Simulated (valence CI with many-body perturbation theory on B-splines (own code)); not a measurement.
# Level structure of Rg³⁰⁺

Method: configuration interaction combined with many-body perturbation theory (CI+MBPT): three valence electrons over a frozen Dirac-Fock core [Xe] 4f14 5d10, radial functions for each j: 7 s, 7 p, 7 d, 7 f, 4 g, 2 h, with the one-electron correlation potential Σ1 (screened to all orders), the two-electron term Σ2, the three-electron term Σ3, Breit, model QED; selected single and double excitations, second order for the rest, scaled by the run's own slope (own B-spline code, finite nucleus).

No measured spectrum was set against this ion. As an estimate, large intervals hold to a few tenths of a per cent, small ones and those within an open d or f shell to about a per cent. Excitations out of the core, of the other parity, are not computed and may begin above about 158 eV (a cautious bound); beyond it only levels of the ground parity were kept, without lifetimes. The start configuration was taken from a lighter ion of the sequence.

Levels 91 to 135 of 170, with energies above the lowest level, (5f5/2^3) J=9/2. "Leading %" is the weight of the configuration and term that name the level; weights of strongly mixed levels are sums over their largest components and can fall short. In the jj column 3d3/2^4 stands for four electrons in 3d with j = 3/2. Lifetimes count E1, E2, E3, M1 and M2 decay at the calculated energies, and are blank where another channel may lead or the interval is too uncertain; long ones can be off by a factor of two.

| No. | Configuration | Term | J | E (cm⁻¹) | Leading % | Second component | Lifetime | Leading jj |
| --- | --- | --- | --- | --- | --- | --- | --- | --- |
| 91 | 5f2.6p | 2G° | 9/2 | 650700 | 35 | 29 % 5f2.6p 2H° | 55.7 ps | 5f7/2^2 6p1/2 (100 %) |
| 92 | 5f2.6p | 2I° | 13/2 | 651110 | 37 | 26 % 5f2.6p 2K° | 55.5 ps | 5f7/2^2 6p1/2 (93 %) |
| 93 | 5f.6s.6p | 4D | 7/2 | 657560 | 38 | 28 % 5f.6s.6p 4F | 1.60 ns | 5f7/2 6s 6p1/2 (99 %) |
| 94 | 5f2.6p | 2P° | 3/2 | 669750 | 30 | 22 % 5f2.6p 2D° | 55.2 ps | 5f7/2^2 6p1/2 (98 %) |
| 95 | 5f2.6p | 2F° | 5/2 | 673130 | 38 | 30 % 5f2.6p 2D° | 55.7 ps | 5f7/2^2 6p1/2 (98 %) |
| 96 | 5f.6s.6p | 2G | 9/2 | 682660 | 39 | 33 % 5f.6s.6p 4G | 122 ps | 5f7/2 6s 6p1/2 (99 %) |
| 97 | 5f.6s.6p | 2D | 5/2 | 687310 | 41 | 32 % 5f.6s.6p 2F | 115 ps | 5f7/2 6s 6p1/2 (98 %) |
| 98 | 5f.6s.6p | 2G | 7/2 | 688300 | 45 | 27 % 5f.6s.6p 2F | 106 ps | 5f7/2 6s 6p1/2 (99 %) |
| 99 | 5f2.6p | 2P° | 1/2 | 704750 | 47 | 38 % 6s2.6p 2P° | 104 ps | 5f7/2^2 6p1/2 (60 %) |
| 100 | 6s2.6p | 2P° | 1/2 | 745110 | 61 | 31 % 5f2.6p 2P° | 109 ps | 6s^2 6p1/2 (61 %) |
| 101 | 5f.6p2 | 2F° | 5/2 | 1031300 | 41 | 30 % 5f.6p2 4G° | 23.2 ps | 5f5/2 6p1/2^2 (99 %) |
| 102 | 5f.6p2 | 2F° | 7/2 | 1104900 | 36 | 17 % 5f.6p2 4D° | 22.8 ps | 5f7/2 6p1/2^2 (99 %) |
| 103 | 6s.6p2 | 4P | 1/2 | 1129500 | 50 | 31 % 6s.6p2 2S | 63.4 ps | 6s 6p1/2^2 (99 %) |
| 104 | 5f2.6p | 4H° | 7/2 | 1151600 | 36 | 21 % 5f2.6p 2G° | 3.05 ps | 5f5/2^2 6p3/2 (99 %) |
| 105 | 5f2.6p | 2H° | 9/2 | 1154100 | 33 | 31 % 5f2.6p 4H° | 3.14 ps | 5f5/2^2 6p3/2 (98 %) |
| 106 | 5f2.6p | 4G° | 5/2 | 1166000 | 72 | 20 % 5f2.6p 2F° | 2.94 ps | 5f5/2^2 6p3/2 (99 %) |
| 107 | 5f2.6p | 2I° | 11/2 | 1166300 | 38 | 31 % 5f2.6p 4I° | 3.26 ps | 5f5/2^2 6p3/2 (97 %) |
| 108 | 5f2.6p | 4D° | 1/2 | 1169200 | 66 | 28 % 5f2.6p 2P° | 2.98 ps | 5f5/2^2 6p3/2 (98 %) |
| 109 | 5f2.6p | 4F° | 3/2 | 1170200 | 30 | 26 % 5f2.6p 4D° | 3.04 ps | 5f5/2^2 6p3/2 (97 %) |
| 110 | 5f2.6p | 2G° | 7/2 | 1180900 | 28 | 24 % 5f2.6p 2F° | 3.16 ps | 5f5/2^2 6p3/2 (96 %) |
| 111 | 5f2.6p | 4F° | 5/2 | 1183900 | 34 | 16 % 5f2.6p 2D° | 3.08 ps | 5f5/2^2 6p3/2 (93 %) |
| 112 | 5f2.6p | 4G° | 9/2 | 1216600 | 42 | 29 % 5f2.6p 2H° | 3.10 ps | 5f5/2 5f7/2 6p3/2 (100 %) |
| 113 | 5f2.6p | 4H° | 11/2 | 1217500 | 43 | 16 % 5f2.6p 2H° | 3.16 ps | 5f5/2 5f7/2 6p3/2 (98 %) |
| 114 | 5f2.6p | 4D° | 3/2 | 1221100 | 33 | 18 % 5f2.6p 2P° | 3.09 ps | 5f5/2^2 6p3/2 (76 %) |
| 115 | 5f2.6p | 4I° | 13/2 | 1224600 | 68 | 18 % 5f2.6p 2I° | 3.24 ps | 5f5/2 5f7/2 6p3/2 (98 %) |
| 116 | 5f2.6p | 4G° | 7/2 | 1228400 | 37 | 27 % 5f2.6p 2G° | 3.04 ps | 5f5/2 5f7/2 6p3/2 (99 %) |
| 117 | 5f2.6p | 2F° | 7/2 | 1230000 | 33 | 20 % 5f2.6p 2G° | 3.09 ps | 5f5/2 5f7/2 6p3/2 (98 %) |
| 118 | 5f2.6p | 2D° | 3/2 | 1230200 | 36 | 33 % 5f2.6p 4D° | 3.05 ps | 5f5/2 5f7/2 6p3/2 (88 %) |
| 119 | 5f2.6p | 4G° | 11/2 | 1230400 | 39 | 24 % 5f2.6p 2I° | 3.21 ps | 5f5/2 5f7/2 6p3/2 (96 %) |
| 120 | 5f2.6p | 2F° | 5/2 | 1232500 | 37 | 35 % 5f2.6p 4D° | 3.02 ps | 5f5/2 5f7/2 6p3/2 (99 %) |
| 121 | 5f2.6p | 2G° | 9/2 | 1232600 | 30 | 28 % 5f2.6p 4F° | 3.11 ps | 5f5/2 5f7/2 6p3/2 (98 %) |
| 122 | 5f2.6p | 2F° | 5/2 | 1235900 | 33 | 15 % 5f2.6p 2D° | 3.11 ps | 5f5/2 5f7/2 6p3/2 (96 %) |
| 123 | 5f2.6p | 4G° | 9/2 | 1236000 | 45 | 40 % 5f2.6p 2G° | 3.19 ps | 5f5/2 5f7/2 6p3/2 (98 %) |
| 124 | 5f2.6p | 2S° | 1/2 | 1243400 | 39 | 23 % 5f2.6p 4P° | 3.07 ps | 5f5/2 5f7/2 6p3/2 (98 %) |
| 125 | 5f2.6p | 2G° | 7/2 | 1244800 | 31 | 28 % 5f2.6p 4F° | 3.06 ps | 5f5/2 5f7/2 6p3/2 (98 %) |
| 126 | 5f2.6p | 2I° | 13/2 | 1247000 | 65 | 20 % 5f2.6p 2K° | 3.17 ps | 5f5/2 5f7/2 6p3/2 (97 %) |
| 127 | 5f2.6p | 2H° | 11/2 | 1249400 | 43 | 33 % 5f2.6p 2I° | 3.06 ps | 5f5/2 5f7/2 6p3/2 (94 %) |
| 128 | 5f.6s.6p | 4F | 7/2 | 1252600 | 40 | 25 % 5f.6s.6p 4G | 331 ps | 5f5/2 6s 6p3/2 (99 %) |
| 129 | 5f.6s.6p | 4F | 5/2 | 1254200 | 49 | 22 % 5f.6s.6p 4D | 63.0 ps | 5f5/2 6s 6p3/2 (100 %) |
| 130 | 5f2.6p | 2P° | 3/2 | 1254500 | 35 | 25 % 5f2.6p 4S° | 3.10 ps | 5f5/2 5f7/2 6p3/2 (87 %) |
| 131 | 5f2.6p | 4I° | 15/2 | 1256800 | 54 | 46 % 5f2.6p 2K° | 3.27 ps | 5f5/2 5f7/2 6p3/2 (81 %) |
| 132 | 5f2.6p | 4D° | 7/2 | 1257000 | 46 | 18 % 5f2.6p 2G° | 3.14 ps | 5f5/2 5f7/2 6p3/2 (97 %) |
| 133 | 5f.6s.6p | 4D | 3/2 | 1261500 | 60 | 33 % 5f.6s.6p 4F | 99.5 ps | 5f5/2 6s 6p3/2 (100 %) |
| 134 | 5f2.6p | 2D° | 5/2 | 1266600 | 42 | 15 % 5f2.6p 2F° | 3.14 ps | 5f5/2 5f7/2 6p3/2 (94 %) |
| 135 | 5f.6s.6p | 4G | 9/2 | 1267800 | 48 | 40 % 5f.6s.6p 2G | 7.29 ns | 5f5/2 6s 6p3/2 (96 %) |

Where two levels of one J and parity lie close, their mixing, g and order are uncertain.

Cost: the calculation behind this took 2.2 min of wall time on one thread of Intel Xeon at 2.3 GHz. The host was shared with other jobs, which can slow a run.
